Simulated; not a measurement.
Np, configuration [Rn] 5f4 7s2 6f1 (not the ground configuration). Method: scalar-relativistic Kohn-Sham, LDA (Slater exchange, Perdew-Wang correlation), spin-unpolarised, spherical densities, finite nucleus; Fermi nuclear charge, rms radius 5.7436 fm; computed with a radial shooting solver on a logarithmic mesh with Libxc functionals.

Local quantities along the radius. ELF = 1/(1 + alpha^2) is the electron localisation function; alpha = (tau - tau_W)/tau_unif compares the Pauli kinetic energy density with that of the uniform gas. tau is taken from the large components.

```
   r/bohr * ELF (the largest magnitude, 1, reaches the edge; | marks zero)
0.0009264 |                                                      *
 0.001114 |                                                      *
 0.001338 |                                                      *
 0.001609 |                                                      *
 0.001918 |                                                      *
 0.002306 |                                                      *
 0.002772 |                                                      *
 0.003332 |                                                      *
 0.004005 |                                                      *
 0.004776 |                                                      *
  0.00574 |                                                     *
   0.0069 |                                                    *
 0.008294 |                                                  *
  0.00989 |                                              *
  0.01189 |                                     *
  0.01429 |                          *
  0.01718 |                   *
  0.02065 |                  *
  0.02462 |                       *
  0.02959 |                                *
  0.03557 |                                       *
  0.04276 |                                        *
  0.05099 |                                   *
  0.06129 |                        *
  0.07367 |                  *
  0.08855 |                        *
   0.1064 |                                  *
   0.1269 |                                      *
   0.1526 |                               *
   0.1834 |                  *
   0.2204 |                   *
   0.2628 |                                *
   0.3159 |                                      *
   0.3798 |                                 *
   0.4565 |                    *
   0.5487 |                  *
   0.6543 |                              *
   0.7865 |                                  *
   0.9453 |                          *
    1.136 |                    *
    1.355 |                        *
    1.629 |                             *
    1.958 |                          *
    2.353 |                *
    2.829 |          *
    3.373 |              *
    4.054 |                             *
    4.873 |                                 *
    5.858 |    *
    6.985 *
    8.396 *
    10.09 *
    12.13 *
    14.58 *
    17.39 |*
     20.9 *
    25.12 *
     30.2 *
    36.01 *
```

On this mesh the ELF has minima near r = 0.021, 0.074, 0.18, 0.55, 1.1, 2.8 bohr, which separate the shells, and maxima near 0.043 (0.74), 0.13 (0.70), 0.32 (0.72), 0.79 (0.63), 1.6 (0.55), 4.9 (0.62).

Self-consistent cycle (total energy in hartree, residual of the potential): 1: -28733.53247, 9e+00; 2: -28734.94843, 5e+00; 3: -28734.25033, 9e-01; 4: -28733.93636, 1e-01; 5: -28733.92899, 1e-02; 6: -28733.93341, 2e-03; 7: -28733.93350, 9e-04; 8: -28733.93350, 3e-04; 9: -28733.93350, 2e-05; 10: -28733.93350, 8e-06; 11: -28733.93350, 6e-07; 12: -28733.93350, 7e-08; 13: -28733.93350, 5e-08; 14: -28733.93350, 1e-08.

The run behind this took 0.26 s of wall time on one thread (processor not recorded).
